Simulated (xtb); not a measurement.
CCl$_{2}$F, charge +1, singlet, from a rough starting geometry (a state made from the parent by changing its charge).

xtb was given this input:
```
$ xtb mol.xyz --gfn 2 --chrg 1 --opt vtight --json

# file mol.xyz
4

F     -0.03228714     1.35066758    -0.02850915
C      0.02901529     0.02206629    -0.06201794
Cl     1.41425476    -0.64207199     0.01851012
Cl    -1.39667644    -0.73598425    -0.04713758
```

Problem. What does this run give for the HOMO-LUMO gap, total energy at the end of the optimisation?

Solution. 
```
Item                                              Result
-------------------------------------------  -----------
HOMO-LUMO gap                                    3.00 eV
total energy at the end of the optimisation  -15.4129 Eh
```
